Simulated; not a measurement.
A made-up structure of C2H5BSi, singlet:

C1  (0.090, 0.783, -0.781)
C2  (-0.009, -0.085, 0.061)
Si3  (0.329, -1.474, 0.363)
B4  (-0.615, -0.115, 1.405)
H5  (0.014, 0.338, -1.855)
H6  (-0.740, 1.472, -0.518)
H7  (1.140, 1.244, -0.629)
H8  (1.046, -2.593, -0.417)
H9  (-1.255, 0.430, 2.371)
(Å)

It is relaxed with PBE-D4/def2-SVP and then PBE0-D4/def2-TZVP. Atoms count as bonded within 1.22 times the sum of their covalent radii (H–H: 0.88 Å). The end point is not checked to be a true minimum.

(1) Does its bonding change? (Judge from chemistry; the calculation decides.)

## Answers

(1) By the calculation: No: no bond forms or breaks.

Where it ends: The first stage lowers the energy by 5.01 eV in 6 steps. It ends as C₂H₅BSi ([CH3][C]1[BH][SiH]1):
```xyz
9
angstrom
C 0.0844 1.0106 -0.8971
C -0.0079 -0.1012 0.0794
Si 0.3433 -1.7235 0.5939
B -0.6194 -0.3444 1.4193
H -0.1910 0.6771 -1.9015
H -0.5490 1.8587 -0.6258
H 1.1169 1.3681 -0.9628
H 1.0869 -2.8715 -0.0033
H -1.2642 0.1262 2.2979
```

Labels in which every atom is bracketed show which atoms are joined, not bond orders.

For scale, one of the runs: PBE0-D4/def2-TZVP relaxation, 160 basis functions, launched by `dft run in.yaml --threads 2 --pin off --events-out ev --progress --plain --max-ram 4352MiB`. Hardware: 2 CPU threads of an Arm Neoverse V2, shared host. Wall time about 71 s.
